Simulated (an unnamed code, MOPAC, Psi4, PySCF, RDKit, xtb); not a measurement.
Noncovalent pair: CHN (SMILES C#N) (first 3 atoms) with GeH4 (SMILES [GeH4]); geometry from B3LYP-D3(BJ)/def2-TZVP, rigid monomers moved along the line of their centres of mass till H3···H8 is 4.03 Å.
(charge 0, multiplicity 1):
```xyz
8

C     -0.156    -0.041     0.519
N     -0.310     0.432    -0.514
H     -0.012    -0.478     1.483
Ge     0.252    -0.065     6.522
H     -0.399     1.170     5.883
H     -0.663    -0.643     7.608
H      1.617     0.306     7.114
H      0.459    -1.132     5.428
```

```json
[
 {"level": "UFF", "interaction energy (kJ/mol)": "-0.5", "minus MP2/CBS(aug-cc-pVDZ, aug-cc-pVTZ) + ΔCCSD(T)/aug-cc-pVDZ": "0.2", "cost": "-"},
 {"level": "GFN-FF", "interaction energy (kJ/mol)": "-0.5", "minus MP2/CBS(aug-cc-pVDZ, aug-cc-pVTZ) + ΔCCSD(T)/aug-cc-pVDZ": "0.2", "cost": "-"},
 {"level": "PM7", "interaction energy (kJ/mol)": "0.0", "minus MP2/CBS(aug-cc-pVDZ, aug-cc-pVTZ) + ΔCCSD(T)/aug-cc-pVDZ": "0.7", "cost": "-"},
 {"level": "HF/6-31G*", "interaction energy (kJ/mol)": "-0.3", "minus MP2/CBS(aug-cc-pVDZ, aug-cc-pVTZ) + ΔCCSD(T)/aug-cc-pVDZ": "0.3", "cost": "-"},
 {"level": "HF/aug-cc-pVDZ", "interaction energy (kJ/mol)": "-0.4", "minus MP2/CBS(aug-cc-pVDZ, aug-cc-pVTZ) + ΔCCSD(T)/aug-cc-pVDZ": "0.3", "cost": "-"},
 {"level": "HF/aug-cc-pVTZ", "interaction energy (kJ/mol)": "-0.4", "minus MP2/CBS(aug-cc-pVDZ, aug-cc-pVTZ) + ΔCCSD(T)/aug-cc-pVDZ": "0.3", "cost": "-"},
 {"level": "BP86/6-31G* (no counterpoise)", "interaction energy (kJ/mol)": "-0.1", "minus MP2/CBS(aug-cc-pVDZ, aug-cc-pVTZ) + ΔCCSD(T)/aug-cc-pVDZ": "0.5", "cost": "-"},
 {"level": "r2SCAN-D4/def2-TZVPPD", "interaction energy (kJ/mol)": "-0.5", "minus MP2/CBS(aug-cc-pVDZ, aug-cc-pVTZ) + ΔCCSD(T)/aug-cc-pVDZ": "0.1", "cost": "×2"},
 {"level": "B3LYP/6-31G*", "interaction energy (kJ/mol)": "-0.2", "minus MP2/CBS(aug-cc-pVDZ, aug-cc-pVTZ) + ΔCCSD(T)/aug-cc-pVDZ": "0.5", "cost": "-"},
 {"level": "B3LYP/6-31G* (no counterpoise)", "interaction energy (kJ/mol)": "-0.2", "minus MP2/CBS(aug-cc-pVDZ, aug-cc-pVTZ) + ΔCCSD(T)/aug-cc-pVDZ": "0.4", "cost": "-"},
 {"level": "B3LYP-D4/def2-TZVPPD", "interaction energy (kJ/mol)": "-0.2", "minus MP2/CBS(aug-cc-pVDZ, aug-cc-pVTZ) + ΔCCSD(T)/aug-cc-pVDZ": "0.5", "cost": "×2"},
 {"level": "PBE0-D3(BJ)/def2-TZVPPD", "interaction energy (kJ/mol)": "-0.8", "minus MP2/CBS(aug-cc-pVDZ, aug-cc-pVTZ) + ΔCCSD(T)/aug-cc-pVDZ": "-0.2", "cost": "×1"},
 {"level": "wB97M-V/def2-TZVPPD", "interaction energy (kJ/mol)": "-0.7", "minus MP2/CBS(aug-cc-pVDZ, aug-cc-pVTZ) + ΔCCSD(T)/aug-cc-pVDZ": "0.0", "cost": "×3"},
 {"level": "MP2/6-31G*", "interaction energy (kJ/mol)": "-0.5", "minus MP2/CBS(aug-cc-pVDZ, aug-cc-pVTZ) + ΔCCSD(T)/aug-cc-pVDZ": "0.2", "cost": "-"},
 {"level": "MP2/aug-cc-pVDZ", "interaction energy (kJ/mol)": "-0.7", "minus MP2/CBS(aug-cc-pVDZ, aug-cc-pVTZ) + ΔCCSD(T)/aug-cc-pVDZ": "0.0", "cost": "-"},
 {"level": "MP2/aug-cc-pVTZ", "interaction energy (kJ/mol)": "-0.7", "minus MP2/CBS(aug-cc-pVDZ, aug-cc-pVTZ) + ΔCCSD(T)/aug-cc-pVDZ": "0.0", "cost": "×1"},
 {"level": "MP2/CBS(aug-cc-pVDZ, aug-cc-pVTZ)", "interaction energy (kJ/mol)": "-0.7", "minus MP2/CBS(aug-cc-pVDZ, aug-cc-pVTZ) + ΔCCSD(T)/aug-cc-pVDZ": "0.0", "cost": "-"},
 {"level": "CCSD(T)/aug-cc-pVDZ", "interaction energy (kJ/mol)": "-0.7", "minus MP2/CBS(aug-cc-pVDZ, aug-cc-pVTZ) + ΔCCSD(T)/aug-cc-pVDZ": "0.0", "cost": "×4"},
 {"level": "MP2/CBS(aug-cc-pVDZ, aug-cc-pVTZ) + ΔCCSD(T)/aug-cc-pVDZ", "interaction energy (kJ/mol)": "-0.7", "minus MP2/CBS(aug-cc-pVDZ, aug-cc-pVTZ) + ΔCCSD(T)/aug-cc-pVDZ": "0.0", "cost": "×5"},
 {"level": "SAPT0/aug-cc-pVDZ", "interaction energy (kJ/mol)": "-0.7", "minus MP2/CBS(aug-cc-pVDZ, aug-cc-pVTZ) + ΔCCSD(T)/aug-cc-pVDZ": "-0.1", "cost": "-"}
]
```

 The comparison column counts from a level with limits of its own.

The rows run from -0.8 (PBE0-D3(BJ)/def2-TZVPPD) to 0.0 kJ/mol (PM7). In aug-cc-pVDZ the value moves HF -0.4, MP2 -0.7, CCSD(T) -0.7, a shift of -0.3 from HF to CCSD(T). From aug-cc-pVDZ to aug-cc-pVTZ MP2 changes by 0.0.

Monomers are frozen at their geometry in the pair; levels with a basis set take the counterpoise correction. Rows marked so take none. RDKit's UFF carries no charges.

Frozen-core correlation. Filled d and f shells under p-block atoms count as core. CBS(a, b) extrapolates the correlation energy as X⁻³ and adds the Hartree–Fock energy of set b. Rows in 6-31G* carry no dispersion term and start afresh at each structure (6-31G* with six Cartesian d functions); the Pople sets are all-electron and without relativity. MP2/6-31G* freezes PySCF's default core, which leaves 3d correlated. The state reached by PM7 isn't checked; PM7 holds dispersion and hydrogen-bond terms.

The values were computed with the unnamed code (Gaussian basis) for Hartree–Fock, density functionals and correlated methods; MOPAC for PM7 (differences of heats of formation); Psi4 for SAPT; PySCF for 6-31G* rows, the dispersion terms; RDKit for the force fields; xtb for the GFN methods. Values without a source in brackets are computed.

Costs are rough ratios of core time to PBE/def2-TZVPPD (about 8 s over the structures, on one shared machine); a dash marks a level with no comparable run of its own.

The unnamed code is a program for electronic structure.
